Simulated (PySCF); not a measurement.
**MCa for M along the halogens**

CCSD(T) with double-zeta basis sets in PySCF, for the lowest determinant that a PBE0 search found; no spin–orbit coupling. De refers to high-spin ground-configuration atoms.

```
 M       basis  reference, frozen orbitals  state (unpaired electrons)  Re (Å)  ωe (cm⁻¹)  De (eV)
 F   def2-SVPD                      UHF, 6               doublet (σ ↑)   1.999        582     5.45
Cl    def2-SVP                     UHF, 10               doublet (σ ↑)   2.475        370     3.62
Br    def2-SVP                     UHF, 14               doublet (σ ↑)   2.648        277     3.27
 I  x2c-SVPall                     UHF, 23               doublet (σ ↑)   2.889        231     2.69
At    def2-SVP                      UHF, 9               doublet (σ ↑)   3.002        202     2.41
```

The shortest bond is that of CaF (1.999 Å), the longest that of CaAt (3.002 Å). CaF is bound most strongly (5.45 eV) and CaAt least (2.41 eV).

The rows differ in basis set, which adds steps of its own.

Down a group the atoms grow and get heavier, so bonds lengthen and wavenumbers fall; this series shows no clear exception.

Correlated steps freeze the inner cores (6 to 23 orbitals); shallow outer-core shells are correlated. Correlated levels converge slowly with the basis: in double zeta they bind strong bonds too weakly, by up to about 1 eV, and carry superposition errors of some tenths. Spin–orbit coupling is left out, which matters for elements this heavy, above all for dissociation energies. States were picked by a PBE0 search and need not be the measured ground states.
